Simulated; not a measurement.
The numbers below are computed, except where a source is named.
Species: Sn I. Configuration: [Kr] 4d10 5s2 5p2 (the NIST ground configuration). Level of theory: scalar-relativistic Kohn-Sham, r2SCAN, spin-polarised, spherical densities, finite nucleus; open shells are filled with parallel spins first (spin-orbit coupling, left out, can overturn this in heavy ions); meta-GGA in the generalised Kohn-Sham scheme; Fermi nuclear charge, rms radius 4.6519 fm (a radial shooting solver on a logarithmic mesh with Libxc functionals).

Normalised radial functions P(r) = r R(r), r in bohr:

r,4p up,5s down
0.00507,0.0171,0.0643
0.005902,0.0223,0.0706
0.006817,0.0285,0.0766
0.007872,0.0365,0.0822
0.009165,0.0471,0.0875
0.01058,0.0597,0.0915
0.01222,0.0754,0.0940
0.01423,0.0958,0.0944
0.01643,0.1194,0.0919
0.01913,0.1492,0.0854
0.0221,0.1823,0.0749
0.02552,0.2200,0.0596
0.02971,0.2642,0.0377
0.03431,0.3088,0.0115
0.03994,0.3557,-0.0211
0.04613,0.3961,-0.0552
0.05327,0.4270,-0.0897
0.06201,0.4419,-0.1225
0.07162,0.4309,-0.1452
0.08271,0.3875,-0.1545
0.09629,0.2992,-0.1441
0.1112,0.1727,-0.1117
0.1295,-0.0020,-0.0535
0.1495,-0.1935,0.0198
0.1727,-0.3876,0.1007
0.201,-0.5608,0.1774
0.2321,-0.6574,0.2232
0.2681,-0.6548,0.2260
0.3121,-0.5221,0.1720
0.3605,-0.2747,0.0692
0.4196,0.0841,-0.0747
0.4846,0.4646,-0.2141
0.5597,0.8183,-0.3195
0.6516,1.0936,-0.3581
0.7525,1.2159,-0.3060
0.876,1.1877,-0.1594
1.012,1.0400,0.0412
1.168,0.8243,0.2637
1.36,0.5799,0.4788
1.571,0.3748,0.6322
1.814,0.2182,0.7187
2.112,0.1097,0.7322
2.439,0.0512,0.6794
2.839,0.0199,0.5726
3.279,0.0070,0.4467
3.787,0.0021,0.3201
4.409,0.0005,0.2043
5.092,0.0001,0.1209
5.88,0.0000,0.0645
6.846,0.0000,0.0289
7.906,0.0000,0.0119
9.204,0.0000,0.0040
10.63,0.0000,0.0012

4p up: eigenvalue -92.125 eV, 2 radial nodes at r = 0.129, 0.406 bohr, <r> = 0.887 bohr, 90 % of the charge inside 1.30 bohr. 5s down: eigenvalue -9.824 eV, 4 radial nodes at r = 0.0363, 0.144, 0.389, 0.984 bohr, <r> = 2.38 bohr, 90 % of the charge inside 3.53 bohr.

Run time: the calculation behind this took 0.21 s (wall time) on one thread (processor not recorded).
